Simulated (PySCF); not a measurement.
Ga(H)(F)2(HOMe) (CH₅F₂GaO), SMILES CO.[F][GaH][F] (of its parts, which are bonded in the computed structure), neutral, multiplicity 1.

Geometry optimised at PBE0-D3(BJ)/def2-SVP. The structure was generated by enumeration; whether it is a known compound was not checked.

Two levels are set side by side: PBE/def2-TZVP (PySCF) and M06-2X/def2-TZVP (PySCF). Same geometry, gas phase. Differences are taken from unrounded values.

| quantity | M06-2X | PBE | PBE minus M06-2X |
|---|---|---|---|
| orbital gap (eV) | 11.65 | 6.98 | -4.67 |
| highest occupied level (eV) | -10.83 | -7.80 | 3.03 |
| lowest empty level (eV) | 0.82 | -0.82 | -1.64 |
| dipole moment (D) | 3.98 | 3.80 | -0.18 |
| mean polarisability (bohr³) | 41.5 | 45.3 | 3.8 |

Without exact exchange PBE keeps part of each electron's self-repulsion, which lifts occupied levels and narrows the gap. PBE's more diffuse valence density responds more strongly to a field. Differences between two approximate levels are no errors against the true value.

Rough cost on one machine, each run with all the roots and properties that it gave: M06-2X against PBE about 3 times.
